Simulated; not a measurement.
input.yaml

```yaml
crystal:
  periodic: [false, false, false]
  atoms:
    - { symbol: Si, position_ang: [-0.1049, 0.2082, 0.7649] }
    - { symbol: Br, position_ang: [1.645, -1.5094, -0.3632] }
    - { symbol: "N", position_ang: [-0.642, 0.2828, -0.813] }
    - { symbol: H, position_ang: [0.2724, -0.4928, -1.3946] }
    - { symbol: H, position_ang: [0.7995, 1.1498, 1.4138] }
    - { symbol: H, position_ang: [-0.8229, -0.619, 1.7216] }
    - { symbol: H, position_ang: [-1.1472, 0.9804, -1.3294] }
basis:
  gaussian: { orbitals: def2-SVP }
hamiltonian:
  xc: r2scan
relax:
  f_tol: 0.15
  max_steps: 25
  restrain:
    - { distance: [3, 1], at: 2.81, k: 30.0 }
    - { distance: [0, 1], at: 2.31, k: 30.0 }
    - { distance: [3, 2], at: 1.02, k: 30.0 }
```

Launched with:

```bash
$ dft run input.yaml --threads 2 --pin off --max-ram 3072MiB --backend cpu --events-out ev --progress --plain --runs-dir out
```

Hardware: 2 threads of Arm Neoverse V1, on a shared host.

Problem. Roughly how long does this run take, and how much memory?

Solution. 18 s, with a peak of 0.14 GiB, for 7 ionic steps.
